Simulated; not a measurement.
Results of a calculation; reference values are marked as such.
All-electron atom: La in [Xe] 5d1 6s2 (the NIST ground configuration). Code: a radial shooting solver on a logarithmic mesh with Libxc functionals. Model: scalar-relativistic Kohn-Sham, SCAN, spin-unpolarised, spherical densities, finite nucleus; meta-GGA in the generalised Kohn-Sham scheme; Fermi nuclear charge, rms radius 4.855 fm.

Normalised radial functions P(r) = r R(r), r in bohr:

```
   r/bohr * 4p, o 4d, + 5p (the largest magnitude, 1.34, reaches the edge; | marks zero, & curves that meet)
 0.002216                             &
 0.003027                             &
 0.004102                             &
 0.005604                             &*
 0.007595                             &*
  0.01038                             o+*
  0.01406                             o+ *
  0.01921                             o +  *
  0.02604                             |o +   *
  0.03557                             |o +     *
  0.04821                             |  o+      *
  0.06586                             |   +o    *
  0.08926                             | +   *  o
   0.1219                          * +|           o
   0.1653                *       +    |             o
   0.2258             *         +     |          o
    0.306                       *    +|o
    0.418                o            |     +       *
   0.5665     o                       |        +                 *
   0.7678    o                        |  +                     *
    1.049             o      +        |             *
    1.422            +         o      |   *
    1.942             +             o |*
    2.632                    +        &
    3.596                          +  &
    4.873                            +&
    6.658                             &
    9.023                             &
    12.33                             &
```

4p: eigenvalue -204.39 eV, 2 radial nodes at r = 0.110, 0.338 bohr, <r> = 0.693 bohr, 90 % of the charge inside 1.01 bohr. 4d: eigenvalue -105.68 eV, 1 radial node at r = 0.316 bohr, <r> = 0.768 bohr, 90 % of the charge inside 1.15 bohr. 5p: eigenvalue -23.161 eV, 3 radial nodes at r = 0.109, 0.325, 0.830 bohr, <r> = 1.80 bohr, 90 % of the charge inside 2.63 bohr.

The run behind this needed 0.22 s on one thread (processor not recorded).
